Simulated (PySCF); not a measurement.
M06-L on At⁻ (astatine, charge -1), [Rn], closed-shell 1S. All numbers are calculated (PySCF 2.14, a scalar-relativistic core potential, in aug-cc-pV5Z-PP with ECP60MDF (8s8p6d4f3g2h, 139 functions)).

```
cycle= 1 E= -262.702601282232  delta_E= -0.0101  |g|= 0.0321  |ddm|= 1.14
cycle= 2 E= -262.702788855827  delta_E= -0.000188  |g|= 0.014  |ddm|= 0.143
cycle= 3 E= -262.702854622562  delta_E= -6.58e-05  |g|= 0.00328  |ddm|= 0.0512
cycle= 4 E= -262.702861473642  delta_E= -6.85e-06  |g|= 0.000625  |ddm|= 0.013
cycle= 5 E= -262.70286168521  delta_E= -2.12e-07  |g|= 4.43e-05  |ddm|= 0.00202
cycle= 6 E= -262.702861689908  delta_E= -4.7e-09  |g|= 7.83e-06  |ddm|= 0.000778
cycle= 7 E= -262.702861690108  delta_E= -2e-10  |g|= 3.99e-06  |ddm|= 0.000129
converged SCF energy = -262.702861690108  <S^2> = 7.1054274e-15  2S+1 = 1
```

Highest occupied orbital energy: 0.104 eV; ⟨L²⟩ = 0.00; populations by l: s 4.00, p 12.00, d 10.00, f 0.00.

Task: Can this result be used?

Result: With care. The run converged. Energies and moments cover only the electrons outside the core potential. Spin-orbit coupling, which splits the p, d and f shells strongly at this Z, is absent. At M06-L the highest occupied level has a positive energy, so only the finite basis holds that electron; in a semilocal or global hybrid functional this comes from self-interaction and does not mean that the real anion is unbound.

Time and hardware: the PySCF run behind this needed 9.7 s of wall time on 2 threads of Arm Neoverse N1. The host was shared with other jobs. Work shared with other runs, such as the integrals, isn't counted.
